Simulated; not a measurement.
**Ligand exchange: GeH3Cl + C3H8S → GeH3(SH) + C3H7Cl**

Species: GeH3Cl (chlorogermane) `[Cl][GeH3]`, singlet; C3H8S (2-propanethiol) `CC(C)S`, singlet; GeH3(SH), singlet; C3H7Cl (2-chloropropane) `CC(C)Cl`, singlet. The partners trade Cl for SH: Ge–Cl and C–SH bonds give way to Ge–SH and C–Cl.

Shapes, held fixed at every level: PBE0-D4/def2-TZVP. Flexible molecules stand in one conformer, not always the lowest. Programs: an electronic-structure code. The zero-point and thermal change to 298 K, harmonic and unscaled (PBE0-D4/def2-TZVP), is -0.7 kJ/mol.

Task: Estimate ΔH(298 K) of this reaction.

Result: The highest level, CCSD(T)/def2-TZVPP, gives ΔH(298 K) = +28.5 kJ/mol; the levels span +23.7 to +34.4. The column of differences is taken from that level and isn't an error. No measured value is set beside it here. Relativity is left out for Ge unless named. Correlated rows may include outer-core shells of Ge, which these sets cover unevenly. Core time is wall time times threads, on shared x86 and Arm servers, and rough.

```csv
level,kind,ΔH(298 K) (kJ/mol),less CCSD(T)/def2-TZVPP,core time (sum over the molecules)
SPW92/def2-TZVPP,LDA,+23.7,-4.8,9.9 s
r2SCAN-D4/def2-TZVPP,meta-GGA,+26.3,-2.2,33 s
B3LYP-D4/def2-TZVPP,global hybrid,+27.9,-0.6,32 s
r2SCAN0-D4/def2-TZVPP,global hybrid,+27.9,-0.6,35 s
wB97M-V/def2-TZVPP,range-separated hybrid,+29.4,+0.9,77 s
MP2/def2-SVP,perturbation theory,+34.4,+5.9,–
CCSD/def2-TZVPP,coupled cluster or CI,+29.3,+0.8,–
CCSD(T)/def2-TZVPP,coupled cluster or CI,+28.5,0.0,18 min
```

Timing: 32 timed runs behind this (inputs of 5 to 12 atoms) took 0.55 s to 6.8 min of wall time each (median 3.4 s), on 2 to 4 threads of Arm Neoverse V1 (where recorded). For example: CCSD(T)/def2-SVP single point (4 runs), 0.7 to 4.8 s each; PBE0-D4/def2-TZVP vibrational analysis (4 runs), 14 s to 3.4 min each. Each time covers all that its run computed. Some hosts were shared with other jobs. The program was a development build.
